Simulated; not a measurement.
Results of a calculation; reference values are marked as such.
U III, configuration [Rn] 5f4. Level of theory: Dirac Kohn-Sham, OLYP, spin-unpolarised, spherical densities, finite nucleus; open shells fill j = l - 1/2 first; Fermi nuclear charge, rms radius 5.8571 fm (a radial shooting solver on a logarithmic mesh with Libxc functionals).

Unscreened Slater integrals over Kohn-Sham orbitals (cm^-1). Large and small components are both included. Empty in this configuration: 7s1/2.

integral          value
F0(5f5/2,5f5/2)  133070
F2(5f5/2,5f5/2)   63960
F4(5f5/2,5f5/2)   40978
F0(5f5/2,6p3/2)  113280
F2(5f5/2,6p3/2)   51673
G2(5f5/2,6p3/2)   37429
G4(5f5/2,6p3/2)   26957
F0(5f5/2,6p1/2)  123470
G2(5f5/2,6p1/2)   46947
F0(5f5/2,6s1/2)  131790
G3(5f5/2,6s1/2)   43984
F0(5f5/2,7s1/2)   65502
G3(5f5/2,7s1/2)  5550.3
F0(6p3/2,6p3/2)  103870
F2(6p3/2,6p3/2)   56844
F0(6p3/2,6p1/2)  110250
G2(6p3/2,6p1/2)   57001
F0(6p3/2,6s1/2)  114930
G1(6p3/2,6s1/2)   67968
F0(6p3/2,7s1/2)   63846
G1(6p3/2,7s1/2)  7722.0
F0(6p1/2,6p1/2)  118550
F0(6p1/2,6s1/2)  124850
G1(6p1/2,6s1/2)   85613
F0(6p1/2,7s1/2)   64930
G1(6p1/2,7s1/2)  4662.4
F0(6s1/2,6s1/2)  132590
F0(6s1/2,7s1/2)   65730
G0(6s1/2,7s1/2)  2786.8
F0(7s1/2,7s1/2)   52981

Cost: the calculation behind this took 0.24 s (wall time) on one thread (processor not recorded).
